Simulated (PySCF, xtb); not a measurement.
C4H9ClSi, SMILES [SiH3]C[C@@H]1C[C@@H]1Cl. Other conformers were not sampled.

Harmonic wavenumbers (cm⁻¹) from GFN2-xTB in xtb at its own minimum, in rising order: 57, 108, 120, 191, 289, 393, 455, 508, 539, 654, 756, 769, 787, 789, 796, 863, 865, 972, 994, 1058, 1065, 1086, 1119, 1181, 1217, 1241, 1276, 1386, 1458, 1471, 2256, 2267, 2272, 2966, 2994, 3025, 3045, 3085, 3105.

Question: What does PBE-D3(BJ)/def2-SVP (PySCF) give at its own minimum? (An estimate is asked for; the answer gives what the named calculation found.)

Answer: 58, 114, 137, 187, 289, 393, 466, 491, 569, 644, 739, 779, 805, 806, 888, 912, 916, 925, 977, 1003, 1034, 1062, 1089, 1152, 1177, 1195, 1255, 1340, 1381, 1415, 2155, 2163, 2166, 2978, 3034, 3061, 3066, 3114, 3157. Paired by order, the mean absolute difference is 35 cm⁻¹ and the zero-point energies are 70.7 and 70.2 kcal/mol.
